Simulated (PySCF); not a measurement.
Isomers of C4H11ClSi2. Computed with PBE0-D3(BJ)/def2-SVP geometry optimisation, gas phase in PySCF 2.14.0. One conformer each; no zero-point energy, no entropy. No frequencies were run at this level. Point groups hold within 0.08 Å.

Question: Order them by energy at this level, lowest first, and give relative energies in kcal/mol.
A. `[CH2:1]=[CH:2][CH2:3][SiH2:4][SiH2:5][CH2:6][Cl:7]` with C1–C2–C3–Si4 115°, C2–C3–Si4–Si5 -55°, C3–Si4–Si5–C6 58°, Si4–Si5–C6–Cl7 48°
B. `[CH3:1][Si@H:2]1[CH2:3][Si@@H:4]([CH2:5][Cl:6])[CH2:7]1` with C3–Si4–C5–Cl6 -64°, C1–Si2–C3–Si4 103°, Si2–C3–Si4–C5 -101°, C3–Si4–C7–Si2 -13°, C1–Si2–C7–Si4 -103°

Answer: B (0.0), A (32.4).

As drawn, the lower has a four-membered ring, which the higher lacks; the higher has an Si–Si bond and a C=C bond outside aromatic rings, which the lower lacks.

```csv
SMILES,E (Eh),E rel (kcal/mol),dipole (D),point group,"A, B, C (MHz)"
C[Si@H]1C[Si@@H](CCl)C1,-1197.24572,0.0,1.88,C1,"2540, 811.0, 745.9"
C=CC[SiH2][SiH2]CCl,-1197.19409,32.4,1.42,C1,"1492, 1069, 821.0"
```

Question: How do the relative energies change in single points at wB97X-D/def2-SVPD (no added dispersion term) on the same geometries?

Answer: 
```json
{"SMILES": "C[Si@H]1C[Si@@H](CCl)C1", "PBE0-D3(BJ)/def2-SVP (kcal/mol)": "0.0", "wB97X-D/def2-SVPD (kcal/mol)": "0.0", "shift": "0.0"}
{"SMILES": "C=CC[SiH2][SiH2]CCl", "PBE0-D3(BJ)/def2-SVP (kcal/mol)": "32.4", "wB97X-D/def2-SVPD (kcal/mol)": "32.9", "shift": "+0.5"}
```

Each column counts from its own lowest isomer. The order is unchanged; the largest shift is 0.5 kcal/mol.

Wall time of the runs with 18 atoms in the input: TDDFT wB97X-D/def2-SVPD (2 runs), 56 s to 1.8 min each; PBE0-D3(BJ)/def2-SVP geometry optimisation (2 runs), 2.3 to 4.5 min each. They ran on one thread (processor not recorded). Each time covers all that its run computed.
